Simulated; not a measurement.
def2 core potentials replace the inner electrons of Te.

Cartesian coordinates (Å):
```xyz
10

O      2.5582     0.1555     0.2574
Te     1.1926     1.6109     0.5035
C     -0.3354     0.5481    -0.6243
C     -1.0494    -0.5209     0.1647
F     -1.8888    -1.2200    -0.6216
F     -1.7770    -0.0095     1.1692
F     -0.1815    -1.4042     0.7008
H      2.3564    -0.5188     0.9249
H      0.1924     0.0856    -1.4686
H     -1.0675     1.2733    -1.0063
```
Charge 0, multiplicity 1.

Task: Predict the HOMO–LUMO gap, HOMO, dipole moment, total energy and LUMO from CAM-B3LYP-D3(BJ)/def2-TZVP // B3LYP-D3(BJ)/def2-SVP run with an electronic-structure code.

Result: 
| Item | Result |
|---|---|
| HOMO–LUMO gap | 6.86 eV |
| HOMO | -7.84 eV |
| dipole moment | 1.57 D |
| total energy | -720.8736 Ha |
| LUMO | -0.98 eV |
